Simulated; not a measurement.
**Strength of the Se–Si bond: C2H8SeSi → C2H5Se + SiH3**

Species: C2H8SeSi `CC[Se][SiH3]`, singlet; C2H5Se `CC[Se]`, doublet; SiH3 (silyl radical) `[SiH3]`, doublet. 

Shapes, held fixed at every level: PBE0-D4/def2-TZVP. Flexible molecules stand in one conformer, not always the lowest. Programs: an electronic-structure code. The zero-point and thermal change to 298 K, harmonic and unscaled (PBE0-D4/def2-TZVP), is -12.5 kJ/mol.

| level | kind | ΔH(298 K) (kJ/mol) | less CCSD(T)/def2-TZVPP | core time (sum over the molecules) |
| --- | --- | --- | --- | --- |
| HF/def2-SVP | Hartree–Fock | +209.4 | -103.1 | – |
| PBE-D4/def2-TZVPP | GGA | +313.6 | +1.1 | 35 s |
| r2SCAN0-D4/def2-TZVPP | global hybrid | +303.6 | -8.9 | 79 s |
| wB97M-V/def2-TZVPP | range-separated hybrid | +318.4 | +5.9 | 2.5 min |
| CCSD(T)/def2-SVP | coupled cluster or CI | +289.6 | -22.9 | 59 s |
| CCSD/def2-SVP | coupled cluster or CI | +282.6 | -29.9 | – |
| CCSD(T)/def2-TZVPP | coupled cluster or CI | +312.5 | 0.0 | 21 min |

The highest level, CCSD(T)/def2-TZVPP, gives ΔH(298 K) = +312.5 kJ/mol; the levels span +209.4 to +318.4. The column of differences is taken from that level and isn't an error. Hartree–Fock misses the correlation of the pair that is broken and comes out low. No measured value is set beside it here. Open shells run unrestricted unless RO is named. Relativity is left out for Se unless named. Correlated rows may include outer-core shells of Se, which these sets cover unevenly. Core time is wall time times threads, on shared x86 and Arm servers, and rough.

Run times: 18 timed runs behind this (inputs of 4 to 12 atoms) took 0.41 s to 3.5 min of wall time each (median 7.8 s), on 2 to 4 threads of various AMD EPYC and Arm Neoverse processors. For example: PBE-D4/def2-TZVPP single point (3 runs), 0.6 to 6 s each; CCSD(T)/def2-TZVPP single point (3 runs), 2.5 s to 3.5 min each. Each time covers all that its run computed. The hosts were shared with other jobs. The program was a development build.
